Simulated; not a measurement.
Q: Coherent X-ray form factor from a spherical all-electron density. Method: scalar-relativistic Kohn-Sham, PBE, spin-polarised, spherical densities, finite nucleus; Fermi nuclear charge, rms radius of each element as measured or else 0.836 A^(1/3) + 0.57 fm; computed with a radial shooting solver on a logarithmic mesh with Libxc functionals.

| sin(theta)/lambda (1/angstrom) | f0 (electrons) |
|---|---|
| 0.05 | 51.957 |
| 0.1 | 51.826 |
| 0.15 | 51.611 |
| 0.2 | 51.311 |
| 0.25 | 50.929 |
| 0.3 | 50.469 |
| 0.4 | 49.323 |
| 0.5 | 47.907 |
| 0.6 | 46.258 |
| 0.8 | 42.436 |
| 1 | 38.221 |
| 1.25 | 32.921 |
| 1.5 | 28.074 |
| 2 | 20.766 |

The species is in the configuration that NIST lists as its ground one. Which atom or ion scatters so?

A: The lawrencium ion Lr51+, [Kr] 4d10 4f6. Extrapolating in s^2 from the first two rows gives f0(0) = 52.0, near the electron count 52; among species with that count, the fall with angle is slower the higher Z, and the table is that of Z = 103; from so few rows the species is fixed only to a neighbour or two.

Run time: the calculation behind this took 0.24 s (wall time) on one thread (processor not recorded).
